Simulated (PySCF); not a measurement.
(3S)-3-fluorobut-1-ene (C₄H₇F), SMILES C=C[C@H](C)F. Atoms are numbered in the order given.

```xyz
12

C      1.8914     0.5055    -0.0189
C      0.8842    -0.1046    -0.6625
C     -0.4237    -0.4817    -0.0206
C     -1.6213     0.2055    -0.6694
F     -0.4068    -0.1624     1.3377
H      1.8011     0.7531     1.0498
H      2.8269     0.7682    -0.5352
H      0.9703    -0.3604    -1.7337
H     -0.5527    -1.5896    -0.0927
H     -2.5600    -0.1033    -0.1694
H     -1.6923    -0.0590    -1.7433
H     -1.5155     1.3053    -0.5865
```

Coordinates come from a PBE-D3(BJ)/def2-SVP optimisation. The values are those of a single conformer.

These are PBE/def2-TZVP (PySCF) values and carry that method's errors.

ESP charges are fitted to the potential on shells at 1.4 to 2.0 van der Waals radii. Atomic charges (e):

```csv
atom,Löwdin,IAO,meta-Löwdin,ESP fit
C1,-0.21,-0.32,-0.27,-0.47
C2,-0.20,-0.16,-0.13,-0.20
C3,-0.37,0.18,0.20,0.45
C4,-0.29,-0.44,-0.35,-0.55
F5,0.12,-0.32,-0.31,-0.26
H6,0.13,0.16,0.13,0.21
H7,0.13,0.15,0.13,0.20
H8,0.15,0.15,0.12,0.15
H9,0.15,0.14,0.11,0.01
H10,0.13,0.15,0.12,0.15
H11,0.13,0.15,0.12,0.14
H12,0.13,0.15,0.12,0.17
```

Task: Give the Mayer and Wiberg (Löwdin basis) orders of the bonds. (Estimate from the structure and the level; the computed values follow.)

Result: 
| bond | Mayer | Wiberg |
|---|---|---|
| C1–C2 | 1.98 | 2.17 |
| C2–C3 | 0.99 | 1.20 |
| C3–C4 | 0.99 | 1.26 |
| C3–F5 | 1.05 | 1.60 |
| C1–H6 | 0.94 | 0.88 |
| C1–H7 | 0.95 | 0.89 |
| C2–H8 | 0.93 | 0.82 |
| C3–H9 | 0.94 | 0.81 |
| C4–H10 | 0.96 | 0.90 |
| C4–H11 | 0.95 | 0.89 |
| C4–H12 | 0.96 | 0.90 |
